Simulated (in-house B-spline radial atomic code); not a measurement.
Response of Ra IX (Ra8+) as one setting changes: the share of exact exchange in a PBE hybrid. A dash marks a strongly mixed or unbound state. Computed with an all-electron radial atomic-structure program (B-spline basis): linear response of the closed shell [Xe] 4f14 5d10 6s2 with the functional's adiabatic kernel; scalar-relativistic (spin-free one-electron X2C), finite nucleus, no spin-orbit coupling, no double excitations, S, P, D and F terms only; shells from n = 4 respond. Only terms of natural parity with L up to 3 were computed.

Spin-orbit coupling is strong here, so these LS terms don't match observed levels.

```csv
share of exact exchange in a PBE hybrid,lowest 1P (eV),"lowest 3P, Tamm-Dancoff (eV)",minus highest occupied level (eV),α (bohr³)
0,6s → 6p 25.938,6s → 6p 21.883,120.77,3.188
0.1,6s → 6p 25.786,6s → 6p 21.698,121.29,3.217
0.2,6s → 6p 25.632,6s → 6p 21.513,121.80,3.248
0.3,6s → 6p 25.476,6s → 6p 21.327,122.32,3.279
0.4,6s → 6p 25.317,6s → 6p 21.140,122.83,3.311
0.5,6s → 6p 25.156,6s → 6p 20.953,123.34,3.344
0.6,?,?,?,?
0.7,6s → 6p 24.826,6s → 6p 20.576,124.36,3.413
0.8,6s → 6p 24.658,6s → 6p 20.387,124.86,3.45
0.9,?,?,?,?
1,6s → 6p 24.313,6s → 6p 20.007,125.87,3.527
```

What belongs in the row for 0.9?

lowest 1P (eV): 6s → 6p 24.486; lowest 3P, Tamm-Dancoff (eV): 6s → 6p 20.197; minus highest occupied level (eV): 125.37; α (bohr³): 3.488.

What belongs in the row for 0.6?

lowest 1P (eV): 6s → 6p 24.992; lowest 3P, Tamm-Dancoff (eV): 6s → 6p 20.765; minus highest occupied level (eV): 123.85; α (bohr³): 3.378.

Run times: 3 timed runs behind this took 4.8 to 6.4 s of wall time each, on one thread of Arm Neoverse N1. The hosts were shared with other jobs, which can slow a run.
